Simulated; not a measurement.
Reactions of CH6BFOSi, SMILES `OBC(F)[SiH3]`.

Calculated with an electronic-structure code (gas phase, PBE0-D4/def2-TZVP geometries, no zero-point term in ΔE). CCSD(T)/CBS adds triple-zeta CCSD(T) − MP2 to the extrapolated MP2 energy (def2 sets, frozen cores). This one scheme is used for every species. DFT in def2-TZVPP. def2 core potentials past Kr. For Br, In outer-core shells are correlated without core-valence functions, which leaves a few kJ/mol of doubt a bond. Scalar relativity is left out up to krypton. Each species was taken in one conformer, which may not be the lowest.

| reaction | CCSD(T)/CBS(def2) (kcal/mol) |
| --- | --- |
| `OBC(F)[SiH3]` + `O[SiH](O)Br` → `O[SiH](Br)O[SiH3]` + `OBCF` | -27.4 |
| `OBC(F)[SiH3]` + `CCO` → `CCOBO` + `FC[SiH3]` | ? |
| `OBC(F)[SiH3]` + `OCCO[SiH3]` → `OBCCO` + `FC([SiH3])O[SiH3]` | ? |
| `OBC(F)[SiH3]` + `[OH][In]([OH])[OH]` → `[OH][In]([OH])[O][SiH3]` + `OBCF` | -26.6 |
| `OBC(F)[SiH3]` + H₂S → `OBC(F)S` + SiH₄ | 4.6 |
| `OBC(F)[SiH3]` → `FBOC[SiH3]` | -35.1 |
| `OBC(F)[SiH3]` + HCl → `OBCl` + `FC[SiH3]` | -20.7 |

(1) Fill in the missing values. (Best estimate.)

Largest T1 diagnostic: 0.017, for `[OH][In]([OH])[OH]`.

## Answers

(1) The calculation gave: `OBC(F)[SiH3]` + `CCO` → `CCOBO` + `FC[SiH3]`: -31.4 kcal/mol; `OBC(F)[SiH3]` + `OCCO[SiH3]` → `OBCCO` + `FC([SiH3])O[SiH3]`: -2.7 kcal/mol.

Wall-clock times of runs on species here (2 to 13 atoms): PBE0-D4/def2-TZVPP single point (18 runs), 0.2 to 4 s each on 2 to 4 threads; CCSD(T)/def2-TZVPP single point (18 runs), 0.25 s to 4.8 min each on 2 to 4 threads, plus one NVIDIA H100 GPU for one of the runs. They ran on various AMD EPYC and Arm Neoverse processors (where recorded). Some hosts and some GPUs were shared, so the times are rough. The program was a development build.
